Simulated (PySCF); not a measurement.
Cost against size for one kind of job: GIAO PBE0/pcSseg-1 NMR shielding, non-relativistic, gas phase in PySCF 2.14.0, density-fitted response routines; work: shieldings, charges and field gradients. Hardware: one thread, Arm Neoverse N1 (aarch64), no GPU, on a shared host. Other jobs ran on the host; a repeat could differ by tens of per cent or more. Peak memory is the resident size of the whole Python process, interpreter and libraries included.

```csv
species (SMILES),atoms,electrons,basis functions,SCF cycles,wall time,peak memory
C[C@H](F)/C=C/CF,15,56,159,13,?,?
C[Si@](F)([SiH3])[GeH3],14,84,168,11,?,?
O[SiH2]OCOC(F)(F)F,14,82,185,13,55 s,0.82 GiB
CCN[SiH2]C[SiH2]Cl,19,82,200,12,61 s,1.0 GiB
CCN([SiH3])[Si@H](C)Cl,19,82,200,12,65 s,0.89 GiB
C[C@@H]([SiH3])[Al-]1([Cl])[Cl+][AlH2-][Cl+]1,17,112,223,12,84 s,1.1 GiB
OC[C@@H]([SiH3])C[SiH2]C[SiH3],24,90,237,13,1.7 min,1.1 GiB
C=C(C)[Si]([SiH3])([SiH3])C#CC,23,92,244,14,1.8 min,1.1 GiB
C=CC[SiH2]C[SiH2]C#C[SiH3],23,92,244,14,1.8 min,1.2 GiB
```

Question: Estimate the withheld figures.

Answer: `C[C@H](F)/C=C/CF`: 28 s, 0.72 GiB; `C[Si@](F)([SiH3])[GeH3]`: 42 s, 0.83 GiB.
